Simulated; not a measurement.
System: C2H3F2 (charge 0, doublet). It need not be the lowest isomer of its formula. 
Structure (B3LYP-D3(BJ)/def2-TZVP minimum search):
```
C
F 1 1.3731
F 1 1.3731 2 107.64
H 1 1.0974 2 106.66 3 -114.15
C 1 1.4749 4 114.24 2 122.59
H 5 1.0792 1 119.45 4 -86.70
H 5 1.0792 6 120.76 1 -173.31
```
Charge 0, spin multiplicity 2.

Property: atomisation energy (electronic, to ground-state atoms), in eV. Correlated levels leave the core frozen unless marked. Open shells are spin-unrestricted. No spin-orbit coupling. Non-relativistic. The coupled-cluster limit lacks core correlation, which all-electron functionals hold. CBS marks a two-point X^-3 extrapolation of the correlation energy; Hartree-Fock from the larger set (for Q and 5 zeta extrapolated as (X+1)exp(-9√X)).

```tsv
level	program	atomisation energy (eV)
BLYP-D4/def2-TZVPD	unnamed code + dftd4	…
BHLYP-D4/def2-TZVPD	unnamed code + dftd4	26.08
BHLYP/def2-TZVPD	unnamed code	25.99
B2PLYP/def2-TZVPD	unnamed code	26.87
SCS-MP2/cc-pVDZ	unnamed code	25.10
CCSD(T)/CBS(cc-pVQZ,cc-pV5Z)	unnamed code	…
```

Task: Fill in the missing entries.

Result: 
- BLYP-D4/def2-TZVPD, atomisation energy (eV): 27.28
- CCSD(T)/CBS(cc-pVQZ,cc-pV5Z), atomisation energy (eV): 27.10
